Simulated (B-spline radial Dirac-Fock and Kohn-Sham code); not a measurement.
## Relativistic shifts of the levels of Fr⁴⁷⁺

System: the Fr⁴⁷⁺ ion, [Kr] 4d4.

Both columns are ΔSCF binding energies of the configuration average from a B-spline atomic structure program: non-relativistic Hartree-Fock with a point nucleus, and Dirac-Fock with a finite nucleus and the Coulomb interaction alone, averaged over the two j levels with weights 2j+1.

| shell | Hartree-Fock (eV) | Dirac-Fock (eV) | shift (eV) | shift (%) |
| --- | --- | --- | --- | --- |
| 1s | 92291.6 | 104090.5 | +11798.91 | +12.78 |
| 2s | 17841.5 | 21077.8 | +3236.28 | +18.14 |
| 2p | 17282.0 | 18399.5 | +1117.51 | +6.47 |
| 3s | 6091.9 | 6951.5 | +859.55 | +14.11 |
| 3p | 5829.1 | 6168.4 | +339.22 | +5.82 |
| 3d | 5349.0 | 5339.5 | -9.49 | -0.18 |
| 4s | 2862.9 | 3154.7 | +291.81 | +10.19 |
| 4p | 2736.1 | 2857.7 | +121.61 | +4.44 |
| 4d | 2529.7 | 2538.9 | +9.23 | +0.36 |

Relativity binds 1s, 2s, 2p, 3s, 3p, 4s, 4p, 4d more strongly, among those listed most of all 2s in relative terms, and 3d more weakly, because the contracted s and p shells screen the nucleus better.

Values without a named source are computed, but for edge energies of neutral atoms, which are taken from tables.
